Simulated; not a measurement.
Reactions of H₃InOSSe, SMILES `[OH][In]([SH])[SeH]`.

Program: an electronic-structure code. Geometries: PBE0-D4/def2-TZVP. ΔE: electronic, gas phase. CCSD(T)/CBS adds triple-zeta CCSD(T) − MP2 to the extrapolated MP2 energy (def2 sets, frozen cores). This one scheme is used for every species, atoms too. For atomizations the MP2-based limit and the directly extrapolated one differ by several kJ/mol either way, and by 10 to 25 for some Ge, Se and Sn compounds, so smaller differences from it don't rank the levels. Functionals use def2-TZVPP. B3LYP here is the variant with VWN-RPA as its local correlation; programs differ in this. No spin–orbit coupling; open shells (•) take unrestricted orbitals. Spin–orbit coupling would lower the free atoms: a little for O, S; clearly for Se; strongly for In. def2 core potentials past Kr. Bonds to In, Se are less sure, by a few kJ/mol each and by 10 to 20 or more in all where they break to atoms, as the def2 sets lack core-valence functions. Scalar relativity is left out up to krypton. Each species was taken in one conformer, which may not be the lowest.

```json
{"reaction": "`[OH][In]([SH])[SeH]` + `COC(C)=O` → `CC(=O)[SeH]` + `C[O][In]([OH])[SH]`", "B2PLYP (eV)": "1.47", "ωB97X-V (eV)": "1.55", "B3LYP-D4 (eV)": "1.45"}
{"reaction": "`[OH][In]([SH])[SeH]` + `[AlH2][NH][SiH3]` → `[SiH3][NH][AlH][SeH]` + `[OH][InH][SH]`", "B2PLYP (eV)": "-0.15", "ωB97X-V (eV)": "-0.20", "B3LYP-D4 (eV)": "-0.16"}
{"reaction": "`[OH][In]([SH])[SeH]` + `CC(N)=O` → `NC(=O)C[SeH]` + `[OH][InH][SH]`", "B2PLYP (eV)": "1.60", "ωB97X-V (eV)": "1.53", "B3LYP-D4 (eV)": "1.56"}
{"reaction": "`[OH][In]([SH])[SeH]` + `CC(F)(F)Cl` → `[OH][In]([SH])[Cl]` + `CC(F)(F)[SeH]`", "B2PLYP (eV)": "-0.05", "ωB97X-V (eV)": "-0.06", "B3LYP-D4 (eV)": "-0.06"}
{"reaction": "`[OH][In]([SH])[SeH]` + dimethyl ether → `C[O][In]([OH])[SH]` + `C[SeH]`", "B2PLYP (eV)": "0.63", "ωB97X-V (eV)": "0.65", "B3LYP-D4 (eV)": "0.67"}
{"reaction": "`[OH][In]([SH])[SeH]` → 3 H• + In• + O• + S• + Se•", "B2PLYP (eV)": "19.90", "ωB97X-V (eV)": "20.54", "B3LYP-D4 (eV)": "20.03"}
{"reaction": "`[OH][In]([SH])[SeH]` + H₂S → `[OH][In]([SH])[SH]` + H₂Se", "B2PLYP (eV)": "0.23", "ωB97X-V (eV)": "0.21", "B3LYP-D4 (eV)": "0.23"}
{"reaction": "`[OH][In]([SH])[SeH]` + H₂O → `[OH][In]([OH])[SH]` + H₂Se", "B2PLYP (eV)": "0.85", "ωB97X-V (eV)": "0.84", "B3LYP-D4 (eV)": "0.89"}
{"reaction": "`[OH][In]([SH])[SeH]` + `C[CH](C)[InH2]` → `C[CH](C)[In]([OH])[SH]` + `[SeH][InH2]`", "B2PLYP (eV)": "-0.29", "ωB97X-V (eV)": "-0.28", "B3LYP-D4 (eV)": "-0.29"}
{"reaction": "`[OH][In]([SH])[SeH]` + H₂ → `[OH][InH][SH]` + H₂Se", "B2PLYP (eV)": "0.88", "ωB97X-V (eV)": "0.83", "B3LYP-D4 (eV)": "0.90"}
```

Task: Give the CCSD(T)/CBS values in the same order. (Estimate.)

Result: The calculation gave: 1.46, -0.17, 1.60, -0.04, 0.61, 20.70, 0.24, 0.92, -0.29, 0.96 eV.

Largest T1 diagnostic: 0.016, for `[OH][In]([OH])[SH]`.

Wall-clock times of runs on species here (2 to 15 atoms): PBE0-D4/def2-TZVPP single point (23 runs), 0.05 to 13 s each on 2 to 4 threads, plus one NVIDIA H100 GPU for one of the runs; B3LYP-D4/def2-TZVPP single point (23 runs), 0.1 to 13 s each on 2 to 4 threads, plus one NVIDIA H100 GPU for one of the runs; wB97X-V/def2-TZVPP single point (23 runs), 0.15 to 18 s each on 2 to 4 threads, plus one NVIDIA H100 GPU for one of the runs; PBE0-D4/def2-TZVP relaxation (23 runs), 0.15 s to 3.4 min each on 2 to 4 threads, plus one NVIDIA H100 GPU for 2 of the runs; CCSD(T)/def2-TZVPP single point (23 runs), 0.1 s to 4 min each on 2 to 4 threads, plus one NVIDIA H100 GPU for 5 of the runs; PBE0-D4/def2-TZVP vibrational analysis (18 runs), 0.15 s to 10 min each on 2 to 4 threads. They ran on various AMD EPYC, Arm Neoverse and Intel Xeon processors (where recorded). Some hosts and some GPUs were shared with other jobs. The program was a development build.
